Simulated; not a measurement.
Gas-phase electronic energies from the program, PBE0-D4/def2-TZVP geometries. CCSD(T)/CBS is the MP2 limit (def2-TZVPP, def2-QZVPP) plus CCSD(T) − MP2 in def2-TZVPP, frozen cores. This one scheme is used for every species. DFT in def2-TZVPP. For Ti outer-core shells are correlated without core-valence functions, which leaves a few kJ/mol of doubt a bond. Scalar relativity is left out up to krypton. Each species was taken in one conformer, which may not be the lowest.

`[NH2][Ti]([OH])([Cl])[Cl]` + CH₃SH → `C[S][Ti]([OH])([Cl])[Cl]` + NH₃  (ligand exchange at a Ti–N bond)

`[NH2][Ti]([OH])([Cl])[Cl]`:

Z-matrix (Å, degrees):
```
Ti
O 1 1.757
Cl 1 2.208 2 111.8
N 1 1.848 2 106.2 3 119.5
Cl 1 2.208 2 111.8 3 -121.1
H 2 0.957 1 145.6 3 60.9
H 4 1.011 1 124.1 2 0.0
H 4 1.011 1 124.5 2 180.0
```

CH₃SH:

Z-matrix (Å, degrees):
```
C
S 1 1.806
H 1 1.089 2 111.5
H 1 1.089 2 111.5 3 -123.8
H 1 1.090 2 106.2 3 118.1
H 2 1.342 1 97.1 3 61.9
```

`C[S][Ti]([OH])([Cl])[Cl]`:

```xyz
10

C     1.077    0.416    1.572
S     1.197    0.711   -0.220
Ti   -0.707   -0.281   -0.882
O    -0.725   -0.104   -2.615
Cl   -0.643   -2.379   -0.228
Cl   -2.395    0.731    0.102
H     0.134    0.793    1.966
H     1.176   -0.647    1.788
H     1.899    0.958    2.038
H    -1.012   -0.197   -3.522
```

NH₃:

```xyz
4

N     0.248    0.095   -0.095
H    -0.510    0.730   -0.317
H     0.010   -0.803   -0.498
H     0.252   -0.022    0.911
```

```tsv
level	ΔE (kJ/mol)
ωB97X-V	-15.1
CCSD/def2-TZVPP	-14.3
HF/def2-QZVPP	3.5
MP2/CBS(def2)	-41.0
```

Task: What does CCSD(T)/CBS give? (Estimate.)

Result: The calculation gave: -28.2 kJ/mol. The listed levels differ from it by 13.1, 13.9, 31.7, -12.8 kJ/mol.

Largest T1 diagnostic among the species: 0.025, so the coupled-cluster value is less sure than usual.

From PBE to PBE0 (25 % exact exchange), in def2-TZVPP and without D4, ΔE moves by +4.9 kJ/mol. The D4 term adds −9.4 kJ/mol with B3LYP and −5.4 kJ/mol with PBE0; it sums over pairs of atoms, weighted by their polarisabilities, and B3LYP, whose exchange is more repulsive, gets the larger term.

B3LYP here is the variant with VWN-RPA as its local correlation; programs differ in this.

CCSD(T)/CBS has its own doubt, a few kJ/mol and more with outer-core shells, so smaller differences from it don't rank the levels.

Wall times of runs on species here (4 to 10 atoms): PBE0-D4/def2-TZVPP single point (4 runs), 0.35 to 3.7 s each on 2 to 4 threads, plus one NVIDIA H100 GPU for one of the runs; CCSD(T)/def2-TZVPP single point (4 runs), 1.4 s to 2.5 min each on 2 to 4 threads, plus one NVIDIA H100 GPU for one of the runs; MP2/def2-QZVPP single point (2 runs), 6.5 to 16 s each on 2 to 4 threads, plus one NVIDIA H100 GPU for one of the runs; PBE0-D4/def2-TZVP relaxation (4 runs), 2.4 to 54 s each on 2 to 4 threads, plus one NVIDIA H100 GPU for one of the runs. They ran on AMD EPYC 7R13 or Intel Xeon 6975P-C (where recorded). Some hosts and some GPUs were shared, and the program was a development build.
